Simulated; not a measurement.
Geometry optimisation, DFT PBE-D3(BJ), scalar-relativistic, plane waves, PAW.

Input file:

```yaml
crystal:
  lattice:
    - [5.048742, 0.0, 0.0]
    - [0.0, 5.048742, 0.0]
    - [0.0, 0.0, 17.135561]
  atoms:
    - { symbol: H, position: [0.42778688, 0.0, 0.05835817] }
    - { symbol: H, position: [0.07221316, 0.0, 0.05835817] }
    - { symbol: H, position: [0.92778692, 0.0, 0.05835817] }
    - { symbol: H, position: [0.5722132, 0.0, 0.05835817] }
    - { symbol: H, position: [0.42778688, 0.50000004, 0.05835817] }
    - { symbol: H, position: [0.07221316, 0.50000004, 0.05835817] }
    - { symbol: H, position: [0.92778692, 0.50000004, 0.05835817] }
    - { symbol: H, position: [0.5722132, 0.50000004, 0.05835817] }
    - { symbol: C, position: [0.25000002, 0.0, 0.0953981] }
    - { symbol: C, position: [0.75000006, 0.0, 0.0953981] }
    - { symbol: C, position: [0.25000002, 0.50000004, 0.0953981] }
    - { symbol: C, position: [0.75000006, 0.50000004, 0.0953981] }
    - { symbol: C, position: [0.25000002, 0.25000002, 0.14748277] }
    - { symbol: C, position: [0.75000006, 0.25000002, 0.14748277] }
    - { symbol: C, position: [0.25000002, 0.75000006, 0.14748277] }
    - { symbol: C, position: [0.75000006, 0.75000006, 0.14748277] }
    - { symbol: C, position: [0.0, 0.25000002, 0.19956744] }
    - { symbol: C, position: [0.50000004, 0.25000002, 0.19956744] }
    - { symbol: C, position: [0.0, 0.75000006, 0.19956744] }
    - { symbol: C, position: [0.50000004, 0.75000006, 0.19956744] }
    - { symbol: C, position: [0.0, 0.0, 0.25165211] }
    - { symbol: C, position: [0.50000004, 0.0, 0.25165211] }
    - { symbol: C, position: [0.0, 0.50000004, 0.25165211] }
    - { symbol: C, position: [0.50000004, 0.50000004, 0.25165211] }
    - { symbol: C, position: [0.25000002, 0.0969069, 0.29790096] }
    - { symbol: C, position: [0.75000006, 0.0969069, 0.29790096] }
    - { symbol: C, position: [0.25000002, 0.40309314, 0.29790096] }
    - { symbol: C, position: [0.75000006, 0.40309314, 0.29790096] }
    - { symbol: H, position: [0.75000006, 0.0208818, 0.3580601] }
    - { symbol: H, position: [0.25000002, 0.47911824, 0.3580601] }
    - { symbol: H, position: [0.75000006, 0.47911824, 0.3580601] }
    - { symbol: O, position: [0.58333338, 0.19896898, 0.35922726], spin: 1.0 }
    - { symbol: H, position: [1.08333342, 0.19896898, 0.33996907] }
    - { symbol: H, position: [0.56621886, 0.01394294, 0.38257053] }
magnetization:
  spin_polarized: true
basis:
  ecutwfc: 420.0
kpoints:
  mp_grid: { grid: [2, 2, 1] }
hamiltonian:
  xc: pbe
  dispersion: d3bj
  pseudopotentials: { kind: paw, paw: { folder: soft_1 } }
scf:
  occupations: { method: gaussian, width: 0.02 }
  lower_state_search: "off"
relax:
  f_tol: 0.03
  max_steps: 60
  adjacent_minimum: "off"
  constraints: [{ sites: [0, 1, 2, 3, 4, 5, 6, 7, 8, 9, 10, 11, 12, 13, 14, 15] }]
```

Run as:

```bash
$ dft run input.yaml --threads 2 --pin off --max-ram 5120MiB --backend cpu --events-out ev --progress --plain --runs-dir out
```

Where does it end, and by what steps?

The calculation hadn't finished when its time ran out. The force dipped under the threshold on the way, but the program's further checks kept it going. Limits of this set-up: coarse k mesh, thin slab, slab without dipole correction. After 40 steps the energy has fallen by 14.352 eV; H34 moved furthest, 2.39 Å. The start is strongly strained (largest force component 13 eV/Å), so its close contacts needn't be bonds. Parted: C26–O32 (1.44 → 3.10 Å).

```
step  energy less start (eV)  largest force component (eV/Å)  accepted
   0                  0.0000                          12.894       yes
   2                 -9.0294                           5.596       yes
   4                -11.9997                           2.389       yes
   6                -13.3592                           0.945       yes
   8                -13.9409                           0.535       yes
  10                -14.1244                           0.808       yes
  12                -14.2104                           0.216       yes
  14                -14.2446                           0.141       yes
  16                -14.1356                           2.288        no
  18                -14.2622                           0.107       yes
  20                -14.2602                           0.114        no
  22                -14.2568                           0.052        no
  24                -14.2558                           0.064        no
  26                -14.2554                           0.096        no
  28                -14.2553                           0.104        no
  30                -14.2552                           0.106        no
  32                -14.2554                           0.062        no
  34                -14.2668                           0.026       yes
  36                -14.2738                           0.064       yes
  38                -14.3104                           0.111       yes
  40                -14.3516                           0.368       yes
```

```xyz
34
Lattice="5.0487 0.0000 0.0000 0.0000 5.0487 0.0000 0.0000 0.0000 17.1356" Properties=species:S:1:pos:R:3
H 2.160 0.000 1.000
H 0.365 0.000 1.000
H 4.684 0.000 1.000
H 2.889 0.000 1.000
H 2.160 2.524 1.000
H 0.365 2.524 1.000
H 4.684 2.524 1.000
H 2.889 2.524 1.000
C 1.262 0.000 1.635
C 3.787 0.000 1.635
C 1.262 2.524 1.635
C 3.787 2.524 1.635
C 1.262 1.262 2.527
C 3.787 1.262 2.527
C 1.262 3.787 2.527
C 3.787 3.787 2.527
C 0.000 1.263 3.358
C 2.524 1.263 3.356
C 0.000 3.789 3.509
C 2.524 3.788 3.509
C 0.000 0.090 4.330
C 2.524 0.090 4.328
C 0.000 2.440 4.330
C 2.524 2.439 4.327
C 1.262 0.449 5.149
C 3.787 0.449 5.148
C 1.263 2.080 5.147
C 3.786 2.079 5.147
H 3.759 0.026 6.160
H 1.278 2.513 6.154
H 3.772 2.516 6.152
O 2.555 -0.723 7.734
H 6.333 0.027 6.161
H 2.664 -1.063 8.650
```

The run took 18 min on 2 threads of Arm Neoverse V2, with other jobs on the host, peak memory 1.2 GiB.
